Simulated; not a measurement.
Consider the redistribution: `C[O][In]([SH])[O]C` + `[NH2][Ga]([SH])[SH]` → `C[O][In]([NH2])[SH]` + `C[O][Ga]([SH])[SH]`.

Gas-phase electronic energies from the program, PBE0-D4/def2-TZVP geometries. CCSD(T)/CBS adds triple-zeta CCSD(T) − MP2 to the extrapolated MP2 energy (def2 sets, frozen cores). Functionals use def2-TZVPP. Elements past krypton have def2 core potentials. For Ga, In outer-core shells are correlated without core-valence functions, which leaves a few kJ/mol of doubt a bond. Scalar relativity is left out up to krypton. Each species was taken in one conformer, which may not be the lowest.

```
              species  ωB97X-V energy (Eh)
 `C[O][In]([SH])[O]C`           -819.18874
`[NH2][Ga]([SH])[SH]`          -2778.23550
`C[O][In]([NH2])[SH]`           -760.01448
 `C[O][Ga]([SH])[SH]`          -2837.41290
```

Work out ΔE.

ΔE = (-760.01448) + (-2837.41290) − (-819.18874) − (-2778.23550) = -0.00314 Eh = -8.2 kJ/mol. CCSD(T)/CBS gives -6.2 kJ/mol.

Largest T1 diagnostic among the species: 0.016.

In def2-TZVPP, CCSD(T) changes the Hartree–Fock value by −4.2 kJ/mol (the triples alone add −0.6 kJ/mol) and MP2 changes it by −5.1 kJ/mol.

Wall times of runs on species here: PBE0-D4/def2-TZVP vibrational analysis (3 runs), 82 s to 6.7 min each. They ran on 2 to 4 threads of AMD EPYC 7R13 (where recorded), plus one NVIDIA H100 GPU for one of the runs. Some shared hosts and GPUs; development build.
